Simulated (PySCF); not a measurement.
Isomers of C2H12Ge2OSi and their computed core-level spectra.

Method used: delta-SCF UKS SCAN, pcX-2 on the ionised atom, pcseg-1 elsewhere, spin-free X2C in PySCF. Geometries: PBE0-D3(BJ)/def2-SVP; isolated species, one conformer each.

Line lists (1s up to Mg, 2p3/2 beyond, nothing for Ge; areas count atoms within a level, one atom standing for each set equivalent by bonding):
1. C 1s: 290.08 (area 1), 290.89 (area 1) eV; O 1s: 537.11 eV; Si 2p3/2: 107.14 eV
2. C 1s: 290.70 (area 1), 292.23 (area 1) eV; O 1s: 537.75 eV; Si 2p3/2: 106.84 eV
3. C 1s: 290.49 (area 1), 291.88 (area 1) eV; O 1s: 537.13 eV; Si 2p3/2: 106.33 eV
4. C 1s: 289.84 (area 1), 290.17 (area 1) eV; O 1s: 536.52 eV; Si 2p3/2: 106.60 eV
5. C 1s: 289.89 (area 1), 290.80 (area 1) eV; O 1s: 536.67 eV; Si 2p3/2: 106.37 eV

Structures:
A. `[GeH3][O][Ge@H]([CH3])[CH2][SiH3]`
B. `[C@@H]([GeH3])(C)[GeH2][O][SiH3]`
C. `CCO[SiH2][GeH2][GeH3]`
D. `C[C@@H]([SiH3])[GeH2][O][GeH3]`
E. `CC[O][GeH2][GeH2][SiH3]`

Task: Which list belongs to which compound?

Result: 
- 1 = B: another candidate has the same counts of sites, so positions decide. C 1s: 290.08 sp3 carbon bound to germanium, 290.89 methyl carbon; O 1s: 537.11 oxygen bonded to Ge and Si; Si 2p3/2: 107.14 oxygen-bound silicon.
- 2 = C: another candidate has the same counts of sites, so positions decide. C 1s: 290.70 methyl carbon, 292.23 sp3 carbon bound to oxygen; O 1s: 537.75 silyl ether oxygen; Si 2p3/2: 106.84 oxygen-bound silicon.
- 3 = E: another candidate has the same counts of sites, so positions decide. C 1s: 290.49 methyl carbon, 291.88 sp3 carbon bound to oxygen; O 1s: 537.13 oxygen bonded to C and Ge; Si 2p3/2: 106.33 SiH3 silicon.
- 4 = A: another candidate has the same counts of sites, so positions decide. C 1s: 289.84 sp3 carbon bound to silicon, 290.17 sp3 carbon bound to germanium; O 1s: 536.52 oxygen bonded to 2 Ge; Si 2p3/2: 106.60 SiH3 silicon.
- 5 = D: another candidate has the same counts of sites, so positions decide. C 1s: 289.89 sp3 carbon bound to silicon, 290.80 methyl carbon; O 1s: 536.67 oxygen bonded to 2 Ge; Si 2p3/2: 106.37 SiH3 silicon.

The 2p values aren't plain energy differences: one relaxed spin-free 2p hole is combined with a matrix within the shell (ground-state 2p orbital-energy differences and spin–orbit coupling). 2p3/2, the mean of its two sublevels, lies a third of the splitting below the shell's mean and 2p1/2 two thirds above it; the statistical areas are 2:1.

Time and hardware: 5 timed runs behind this (inputs of 18 atoms) took 56 s to 2.1 min of wall time each (median 1.7 min), on one thread of various Arm Neoverse processors. The hosts were shared with other jobs.
